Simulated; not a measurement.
Q: The table gives one normalised radial function P(r) = r R(r) of Es20+ in [Xe] 4f14 5d10 6s1 (r in bohr). All-electron calculation, scalar-relativistic Kohn-Sham, PBE, spin-unpolarised, spherical densities, finite nucleus; Fermi nuclear charge, rms radius 5.85 fm (estimated from 0.836 A^(1/3) + 0.57 fm). Program: a radial shooting solver on a logarithmic mesh with Libxc functionals.

r,P
0.0006788,0.0025
0.0009127,0.0040
0.001217,0.0063
0.001637,0.0100
0.002183,0.0157
0.002935,0.0246
0.003914,0.0379
0.005263,0.0583
0.007019,0.0870
0.009437,0.1272
0.01259,0.1762
0.01692,0.2303
0.02257,0.2700
0.03035,0.2664
0.04047,0.1815
0.05441,-0.0088
0.07258,-0.2441
0.09758,-0.3766
0.1301,-0.2148
0.175,0.2263
0.2334,0.5189
0.3113,0.2212
0.4185,-0.4976
0.5582,-0.6914
0.7504,0.1197
1.001,1.0417
1.346,1.0455
1.795,0.4423
2.413,0.0714
3.218,0.0040
4.327,0.0000

Which n and l does it have? It may be an empty orbital.

A: n = 6, l = 1: the number of nodes gives n - l - 1 = 4, the rise at small r (about r^(l+1), flatter next to the nucleus through relativity) gives l, and the extent must fit the shell. The curve is that of 6p. 6p (empty): eigenvalue -358.44 eV, 4 radial nodes at r = 0.0538, 0.152, 0.342, 0.727 bohr, <r> = 1.16 bohr, 90 % of the charge inside 1.60 bohr.

Run time: the calculation behind this took 0.17 s of wall time on one thread (processor not recorded).
